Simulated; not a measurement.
Values are calculated unless marked as measured or tabulated.
The holmium ion Ho3+, configuration [Xe] 4f9 6s1 (not the ground configuration).

Level of theory: Dirac Kohn-Sham, exchange-only LDA, spin-unpolarised, spherical densities, finite nucleus; open shells fill j = l - 1/2 first; Fermi nuclear charge, rms radius 5.2022 fm (a radial shooting solver on a logarithmic mesh with Libxc functionals).

Energy parts (hartree):
total: -12610.4414
kinetic: 13875.4061
electron-nucleus: -31064.9102
Hartree: 4834.3206
exchange: -255.2578

Orbitals (lengths in bohr, moments of r in powers of bohr; <r^-3> diverges for s and p1/2):
\begin{tabular}{lrrr}
orbital & occ. & eigenvalue (hartree) & <r^-3> \\ \hline
1s1/2 & 2 & -2036.401 & - \\
2s1/2 & 2 & -341.7863 & - \\
2p1/2 & 2 & -325.5311 & - \\
2p3/2 & 4 & -294.0827 & 11570 \\
3s1/2 & 2 & -77.58456 & - \\
3p1/2 & 2 & -70.44708 & - \\
3p3/2 & 4 & -63.88366 & 2504 \\
3d3/2 & 4 & -51.58272 & 425.2 \\
3d5/2 & 6 & -50.14789 & 373.3 \\
4s1/2 & 2 & -16.57793 & - \\
4p1/2 & 2 & -13.74053 & - \\
4p3/2 & 4 & -12.25045 & 569.0 \\
4d3/2 & 4 & -7.56146 & 82.97 \\
4d5/2 & 6 & -7.28913 & 71.66 \\
5s1/2 & 2 & -3.15423 & - \\
5p1/2 & 2 & -2.33663 & - \\
5p3/2 & 4 & -2.11631 & 83.32 \\
4f5/2 & 6 & -1.63960 & 11.29 \\
4f7/2 & 3 & -1.59868 & 10.86 \\
6s1/2 & 1 & -0.92193 & - \\
\end{tabular}

The highest occupied level is 6s1/2 at -25.087 eV. The electron density at the nucleus is 8.022e+05 e/bohr^3. Summed over all electrons, <r^2> = 40.56 bohr^2, which gives a Langevin (diamagnetic) susceptibility term of -32.1 x 10^-6 cm^3/mol. The density falls to 0.001 e/bohr^3 at r = 3.95 bohr.

Time and hardware: the calculation behind this took 0.19 s of wall time on one thread (processor not recorded).
